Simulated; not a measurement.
Question: Charge is removed step by step from the 5s down level of Xe, starting from [Kr] 4d10 5s(up 1, down 1) 5p6. Level of theory: scalar-relativistic Kohn-Sham, PBEsol, spin-polarised, spherical densities, point nucleus (a radial shooting solver on a logarithmic mesh with Libxc functionals). At the starting occupation the eigenvalue is -19.780 eV. Estimate the energy to remove one whole electron from this level, the eigenvalue at the end, and how far E(n) bends from a straight line.

Answer: Delta-SCF 24.521 eV; final eigenvalue -29.424 eV; the deviation from the straight line is -1.206 eV at 0.5 electron removed, the largest on the grid computed. Slater's transition state (half an electron removed) gives 24.487 eV. Integrating minus the eigenvalue over the occupation (Janak's theorem) gives 24.525 eV. In this scalar-relativistic scheme the density is built from large components alone, so the theorem holds only approximately. The mean slope of the eigenvalue, de/dn, is 9.64 eV per electron.

Timing: 11 timed runs behind this took 0.23 to 0.25 s of wall time each (median 0.24 s), on one thread (processor not recorded).
